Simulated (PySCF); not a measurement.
Order these species by their calculated properties.

Species are written as SMILES; each is one conformer at its optimised geometry, gas phase, non-relativistic unless stated. Electronic properties by PySCF.

Dipoles, sizes and rotational constants follow the conformer. The torsions of the flexible species, by atom-mapped SMILES:
- `[CH3:1]/[CH:2]=[C:3](\[CH2:4][F:5])[CH2:6][C:7]([F:8])([F:9])[F:10]`: C2–C3–C4–F5 -132°, C2–C3–C6–C7 -92°, C3–C6–C7–F8 -57°
- `[F:1][C:2]([F:3])([F:4])[CH2:5][C:6]1([F:7])[CH2:8][CH2:9][CH2:10]1`: F1–C2–C5–C6 -61°, C2–C5–C6–F7 60°
- `[CH3:1][C:2]([CH3:3])([F:4])[CH2:5][C:6]([F:7])=[C:8]([F:9])[F:10]`: C1–C2–C5–C6 58°, C2–C5–C6–F7 -81°

The conformers of `FC(F)C1[C@@H](F)CC[C@@H]1F` aren't listed.

Question: Rank by vertical ionisation energy, highest first (ΔSCF B3LYP/def2-SVPD at PBE0-D3(BJ)/def2-SVP geometries).
A. `C/C=C(\CF)CC(F)(F)F`
B. `CC(C)(F)CC(F)=C(F)F`
C. `FC(F)(F)CC1(F)CCC1`
D. `FC(F)C1[C@@H](F)CC[C@@H]1F`

Answer: D (11.17 eV), C (10.99 eV), A (9.65 eV), B (9.43 eV).

Q: By how much do the two ends of that ranking differ?

A: By 1.74 eV, between `FC(F)C1[C@@H](F)CC[C@@H]1F` and `CC(C)(F)CC(F)=C(F)F`.

Question: Rank by lowest triplet excitation (Tamm–Dancoff), lowest first (TDA B3LYP/def2-SVPD at PBE0-D3(BJ)/def2-SVP geometries).
A. `C/C=C(\CF)CC(F)(F)F`
B. `FC(F)C1[C@@H](F)CC[C@@H]1F`
C. `FC(F)(F)CC1(F)CCC1`
D. `CC(C)(F)CC(F)=C(F)F`

Answer: A (4.21 eV), D (4.44 eV), C (8.00 eV), B (8.13 eV).

Q: Give the two extremes of that set in kJ/mol.

A: `C/C=C(\CF)CC(F)(F)F`: 406 kJ/mol; `FC(F)C1[C@@H](F)CC[C@@H]1F`: 785 kJ/mol.

Question: Rank by lowest singlet excitation, lowest first (TDDFT B3LYP/def2-SVPD at PBE0-D3(BJ)/def2-SVP geometries).
A. `C/C=C(\CF)CC(F)(F)F`
B. `C(C1(F)CCC1)C(F)(F)F`
C. `FC(F)C1[C@@H](F)CC[C@@H]1F`
D. `CC(C)(F)CC(F)=C(F)F`

Answer: D (6.23 eV), A (6.70 eV), B (8.12 eV), C (8.41 eV).

Q: Give the two extremes of that set as wavelengths.

A: `CC(C)(F)CC(F)=C(F)F`: 199 nm; `FC(F)C1[C@@H](F)CC[C@@H]1F`: 148 nm.

Question: Rank by HOMO energy, highest first (B3LYP/def2-SVPD at PBE0-D3(BJ)/def2-SVP geometries).
A. `FC(F)C1[C@@H](F)CC[C@@H]1F`
B. `C(=C(F)CC(C)(F)C)(F)F`
C. `C/C=C(\CF)CC(F)(F)F`
D. `FC(F)(F)CC1(F)CCC1`

Answer: B (-7.03 eV), C (-7.46 eV), D (-8.81 eV), A (-9.11 eV).

Q: By how much do the two ends of that ranking differ?

A: By 2.08 eV, between `CC(C)(F)CC(F)=C(F)F` and `FC(F)C1[C@@H](F)CC[C@@H]1F`.

Question: Rank by HOMO–LUMO gap, highest first (B3LYP/def2-SVPD at PBE0-D3(BJ)/def2-SVP geometries).
A. `FC(F)(F)CC1(F)CCC1`
B. `FC(F)C1[C@@H](F)CC[C@@H]1F`
C. `C(C)(CC(F)=C(F)F)(F)C`
D. `C/C=C(\CF)CC(F)(F)F`

Answer: B (9.39 eV), A (9.01 eV), C (7.02 eV), D (6.83 eV).

Time and hardware: 4 timed runs behind this (TDDFT B3LYP/def2-SVPD; inputs of 18 atoms) took 2.5 to 9.3 min of wall time each, on one thread of various Arm Neoverse processors. The hosts were shared, so the times are rough.
